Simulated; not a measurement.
`CB([SiH3])Cl` + `SCBCl` → `CB([SiH3])S` + `ClBCCl`  (redistribution)

Computed with an electronic-structure code on PBE0-D4/def2-TZVP structures; ΔE is electronic, products minus reactants. CBS: MP2 limit from def2 TZ/QZ plus the TZ coupled-cluster correction, frozen cores. DFT in def2-TZVPP. Each species was taken in one conformer, which may not be the lowest.

CCSD(T)/CBS gives +14.1 kJ/mol.

(1) Another level gave +13.5 kJ/mol. Which?
A. revPBE-D4/def2-TZVPP
B. LC-ωPBE/def2-TZVPP
C. HF/def2-TZVPP
D. MP2/def2-TZVPP

Largest T1 diagnostic among the species: 0.014.

## Answers

(1) D. MP2/def2-TZVPP 13.5, revPBE-D4 5.5, LC-ωPBE 19.6, HF/def2-TZVPP 27.2 kJ/mol.

In def2-TZVPP, CCSD(T) changes the Hartree–Fock value by −14.5 kJ/mol (the triples alone add −3.5 kJ/mol) and MP2 changes it by −13.7 kJ/mol. From r2SCAN to r2SCAN0 (25 % exact exchange), in def2-TZVPP and without D4, ΔE moves by +3.4 kJ/mol. Leaving LDA and LC-ωPBE aside and taking each functional with its dispersion term where it has one, the values, not all of them listed here, spread over 11.9 kJ/mol, from revPBE-D4 to ωB97X-V.

CCSD(T)/CBS has its own doubt, a few kJ/mol and more with outer-core shells, so smaller differences from it don't rank the levels.

Wall times of runs on species here (7 to 11 atoms): revPBE-D4/def2-TZVPP single point (4 runs), 1.9 to 4.1 s each; PBE0-D4/def2-TZVP vibrational analysis (4 runs), 95 s to 7.9 min each. They ran on 2 threads of various AMD EPYC, Arm Neoverse and Intel Xeon processors (where recorded). Some hosts were shared with other jobs. The program was a development build.
